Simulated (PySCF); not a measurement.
Level of theory: ωB97X-D3(BJ)/def2-TZVP (PySCF). Gas-phase values, no solvent. Delta-SCF ions had no search for a lower state. Excitations are Tamm–Dancoff values on a coarser integration grid. The basis has no diffuse functions, so Rydberg states are missing or too high.

Reference species (SMILES): `C1=C[SiH2]1` (neutral, multiplicity 1).

- HOMO = -9.92 eV
- HOMO–LUMO gap = 11.91 eV
- S1 excitation (TDA) = 5.60 eV
- vertical ionisation energy (Delta-SCF) = 9.96 eV

Changed species: `C#C[SiH3]`.

Task: Give the shifts of the HOMO, HOMO–LUMO gap, S1 excitation (TDA) and vertical ionisation energy (Delta-SCF).

Result: the HOMO falls by 0.86 eV, to -10.78 eV; the HOMO–LUMO gap goes up by 0.94 eV, to 12.85 eV; the S1 excitation (TDA) rises by 0.56 eV, to 6.16 eV; the vertical ionisation energy (Delta-SCF) increases by 0.88 eV, to 10.84 eV.
